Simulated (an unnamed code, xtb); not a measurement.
Two structures of Ge2H5NSi

Structure X: a singlet given by its coordinates. Structure Y: a singlet given by its coordinates. Both are isolated molecules in the gas phase, relaxed with BLYP-D3(BJ)/def2-SVP.

X (Å):

```xyz
9

Ge    1.7558   -1.7627    0.0473
Ge    0.9521    0.9520   -0.3842
N     0.1605   -0.9230   -0.0047
Si   -1.5275   -1.4005    0.1095
H    -2.2261   -0.5783    1.1538
H    -1.6255   -2.8534    0.4798
H    -2.2243   -1.1826   -1.2032
H     2.4366   -0.0274   -0.1251
H     1.0516    0.7120   -1.9940
```

Close contacts (Å): Ge1–Ge2 2.86, Ge1–N3 1.80, Ge2–N3 2.07, N3–Si4 1.76, Ge1–H8 1.87, Ge2–H8 1.80, Ge2–H9 1.63, Si4–H5 1.50, Si4–H6 1.50, Si4–H7 1.50.

Y (Å):

```xyz
9

Ge   -1.0064   -0.5923    1.8879
Ge    0.7077   -0.7310   -0.8148
N     0.6666   -0.4175    1.0779
Si   -1.6668   -1.1324   -0.5466
H    -2.5195   -0.1788   -1.3449
H    -2.0745   -2.5298   -0.9403
H     1.5009   -0.1679    1.6284
H     1.7107   -1.8928   -1.1285
H     1.2502    0.5463   -1.5418
```

Close contacts (Å): Ge1–N3 1.87, Ge1–Si4 2.58, Ge2–N3 1.92, Ge2–Si4 2.42, Ge2–H8 1.57, Ge2–H9 1.57, N3–H7 1.03, Si4–H5 1.51, Si4–H6 1.51.

Runs give these differences E(Y) − E(X): GFN2-xTB +122.77 kJ/mol; HF/STO-3G −159.63 kJ/mol (at GFN2-xTB geometries); r2SCAN-D4/def2-SVP −1.25 kJ/mol (at GFN2-xTB geometries).

Q: Which of the two would you expect CCSD(T)/def2-SVP + ΔMP2/def2-TZVPP electronic energies to favour?

A: Structure Y; the calculation gives E(Y) − E(X) = −5.62 kJ/mol.

How the difference moves with the method:

| level | geometry | E(Y) − E(X) (kJ/mol) | departure from the last row (kJ/mol) | job, with rough time for the two |
| --- | --- | --- | --- | --- |
| GFN2-xTB | GFN2-xTB | +122.77 | +128.39 | optimisation |
| HF/STO-3G | GFN2-xTB | −159.63 | −154.01 | single point, 0.62 s |
| r2SCAN-D4/def2-SVP | GFN2-xTB | −1.25 | +4.37 | single point, 3.4 s |
| BLYP-D3(BJ)/def2-SVP | BLYP-D3(BJ)/def2-SVP | +14.55 | +20.17 | optimisation, 18 s |
| HF/def2-SVP | BLYP-D3(BJ)/def2-SVP | −15.78 | −10.16 | part of the CCSD(T) run |
| MP2/def2-SVP | BLYP-D3(BJ)/def2-SVP | −10.93 | −5.32 | part of the CCSD(T) run |
| CCSD(T)/def2-SVP | BLYP-D3(BJ)/def2-SVP | −10.06 | −4.44 | single point |
| CCSD(T)/def2-SVP + ΔMP2/def2-TZVPP | BLYP-D3(BJ)/def2-SVP | −5.62 |  | single point, 37 s |

GFN2-xTB, BLYP-D3(BJ)/def2-SVP put the two in the other order. r2SCAN-D4/def2-SVP finds them nearly level. The largest departure from CCSD(T)/def2-SVP + ΔMP2/def2-TZVPP is that of HF/STO-3G, 154.01 kJ/mol. The last row adds to CCSD(T) the change of the MP2 difference between the two basis sets, here +4.44 kJ/mol.

With harmonic frequencies from BLYP-D3(BJ)/def2-SVP (ideal gas, rigid rotor, one conformer each, 298.15 K, 1 atm): the zero-point term adds +7.88 kJ/mol; ΔH is +1.95 and ΔG +4.79 kJ/mol. The zero-point term alone reverses the order. The free energy reverses the electronic order.

The correlated steps freeze 24 core orbitals; the filled d shell of Ge is correlated, in a basis made for valence electrons. Mirror images aren't counted in ΔG. Programs: unnamed code, xtb 6.7.1; the last row on 2 threads of Intel(R) Xeon(R) 6975P-C (Granite Rapids) on a shared host.
